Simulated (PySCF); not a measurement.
Compound: C6H12GaNSi.
Atom-mapped SMILES: `[SiH3:1][CH2:2][c:3]1[cH:4][cH:5][n+:6]([GaH3-:7])[cH:8][cH:9]1` (hydrogens: H10, H11, H12 on Si1; H13, H14 on C2; H15 on C4; H16 on C5; H17, H18, H19 on Ga7; H20 on C8; H21 on C9)

Cartesian coordinates in Å at the PBE0-D3(BJ)/def2-SVP level; atoms count from 1:
```xyz
21
C6H12GaNSi angstrom
Si    -3.3243   -0.4912    0.8312
C     -2.3582    0.0301   -0.7247
C     -0.8912    0.0831   -0.4629
C     -0.0722   -1.0385   -0.6498
C      1.2809   -0.9590   -0.3570
N      1.8471    0.1578    0.1096
Ga     3.9079    0.1990    0.5906
C      1.0845    1.2395    0.2956
C     -0.2758    1.2430    0.0274
H     -2.8689   -1.8456    1.2625
H     -4.7838   -0.5246    0.5178
H     -3.0645    0.4927    1.9233
H     -2.7396    1.0138   -1.0407
H     -2.5928   -0.6910   -1.5232
H     -0.4860   -1.9747   -1.0305
H      1.9502   -1.8113   -0.5030
H      4.4196   -0.8619   -0.4711
H      3.8563   -0.2671    2.1045
H      4.1803    1.7375    0.3195
H      1.5984    2.1304    0.6668
H     -0.8545    2.1539    0.1949
```

Level: PBE0/pcSseg-1 in PySCF, non-relativistic, on one gas-phase PBE0-D3(BJ)/def2-SVP geometry that isn't relaxed in the solvent. The solvent is an IEF-PCM continuum (cavity from Bondi-type radii × 1.2). Only the electrostatic response of the medium enters. Spin–orbit coupling is left out although an atom past zinc is present.

```
                medium  total energy (Eh)  HOMO (eV)  LUMO (eV)  dipole (D)
             gas phase       -2503.976406     -7.129     -1.863       7.761
chloroform (ε = 4.711)       -2503.987475     -7.606     -1.542       9.095
```

**Question.** What is E(solvent) − E(gas) in chloroform, in kJ/mol?

**Answer.** -2503.987475 − (-2503.976406) = -0.011069 Eh = -29.06 kJ/mol.

**Question.** Scale it by Onsager's factor (ε − 1)/(2ε + 1) to tetrahydrofuran (ε = 7.426), and compare with the calculation.

**Answer.** The factor goes from 0.356 to 0.405, a ratio of 1.138, which gives -33.08 kJ/mol. The calculation gives -33.13 kJ/mol (total energy -2503.989022 Eh), so the scaled value is 0.1 % too small in size.

**Question.** Scale the changes of the other columns the same way. What are the values in tetrahydrofuran?

**Answer.** 
```
  quantity  scaled  computed  difference
 HOMO (eV)  -7.672    -7.662      -0.010
 LUMO (eV)  -1.498    -1.509      +0.011
dipole (D)   9.279     9.282      -0.003
```

**Question.** How does each lowering split into the polarisation term (half the interaction with the induced surface charges) and the distortion of the solute's density?

**Answer.** chloroform: -32.87 + 3.81 kJ/mol, the distortion taking back 12 % of the polarisation term; tetrahydrofuran: -38.09 + 4.96 kJ/mol, the distortion taking back 13 % of the polarisation term.

Timing: 3 timed runs behind this (PBE0/pcSseg-1 NMR shielding; inputs of 21 atoms) took 58 to 62 s of wall time each, on one thread of Arm Neoverse V1. The hosts were shared, so the times are rough.
